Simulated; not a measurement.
Isoelectronic series with 5 electrons, all held in the configuration [He] 2s2 2p1, which need not be the ground one along the series. Calculated with a radial shooting solver on a logarithmic mesh with Libxc functionals: non-relativistic Kohn-Sham, PBE, spin-unpolarised, spherical densities, point nucleus. Total energies (hartree) and mean radii <r> (bohr):

ion     E (hartree)       2p       2s
B         -24.59558    2.301    1.952
Al8+     -203.72952   0.4748   0.5372
Sc16+    -558.91499   0.2691   0.3127
Cu24+   -1090.10637   0.1880   0.2206
Rb32+   -1797.29968   0.1445   0.1705
Rh40+   -2680.49385   0.1173   0.1389
I48+    -3739.68851  0.09877   0.1172
Pm56+    -4974.8834  0.08529   0.1013
Tm64+    -6386.0786  0.07504  0.08928
Ir72+    -7973.2738  0.06700  0.07978
At80+    -9736.4692  0.06051  0.07211
Np88+   -11675.6646  0.05517  0.06578
Md96+   -13790.8601  0.05069  0.06048
Mt104+  -16082.0556  0.04689  0.05597
Ts112+  -18549.2512  0.04362  0.05208

Cost: 15 timed runs behind this took 0.03 to 0.04 s of wall time each (median 0.04 s), on one thread (processor not recorded).
